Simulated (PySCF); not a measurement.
Molecule: `COCCC(F)(F)F`, C4H7F3O.

Cartesian coordinates in Å; atom numbers follow the order of the lines, from 1:
```xyz
15

C    -2.5790    0.0016    0.2172
O    -1.3592   -0.6051   -0.1302
C    -0.2406    0.1662    0.2276
C     1.0108   -0.5993   -0.2020
C     2.2657    0.1674    0.1494
F     2.3763    0.3978    1.4672
F     2.3188    1.3685   -0.4473
F     3.3769   -0.4876   -0.2160
H    -3.3631   -0.6789   -0.1063
H    -2.6998    0.9679   -0.2871
H    -2.6511    0.1568    1.3003
H    -0.2225    0.3360    1.3159
H    -0.2737    1.1471   -0.2726
H     0.9940   -0.7633   -1.2801
H     1.0419   -1.5671    0.2997
```

Frames of a GFN2-xTB Langevin trajectory at 400 K; GIAO PBE0/pcSseg-1 shieldings in PySCF 2.14, gas phase, non-relativistic; equivalent atoms averaged within each frame.

Referencing at the same level of theory: 13C (186.93 ppm), 1H (31.72 ppm) vs TMS; 17O (336.08 ppm) vs H2O; CFCl3 for 19F (170.95 ppm). The references are static minima.

How do the shifts (ppm) fluctuate along the trajectory?

Answers


```
         time (fs)     C5    C3    C1    C4    O2  F6/F7/F8  H12/H13  H9/H10/H11  H14/H15
optimised geometry  134.8  71.0  61.8  39.4  20.7     -83.9     3.64        3.60     2.44
               250  141.2  75.2  56.1  42.0  16.0     -69.4     4.86        3.47     2.23
               425  131.9  70.9  61.2  42.4  10.4     -78.7     4.01        3.52     2.89
               625  136.9  70.6  61.6  38.0   6.0     -76.0     4.04        3.81     2.79
               800  139.9  76.3  67.9  36.7  21.1     -61.9     4.62        4.38     2.70
              1000  127.2  77.8  63.4  33.5  32.0     -88.0     4.04        3.64     1.15
    mean of frames  135.4  74.1  62.1  38.5  17.1     -74.8     4.31        3.76     2.35
standard deviation    5.8   3.3   4.3   3.7  10.1       9.8     0.40        0.37     0.72
```

5 frames give an uncertainty of the mean of about the standard deviation over 2.2 at best, since frames this close in time may not be independent; classical motion lacks zero-point vibration, and the reference would need the same averaging.

Run times: 6 timed runs behind this (PBE0/pcSseg-1 NMR shielding; inputs of 15 atoms) took 17 to 24 s of wall time each (median 18 s), on one thread (processor not recorded).
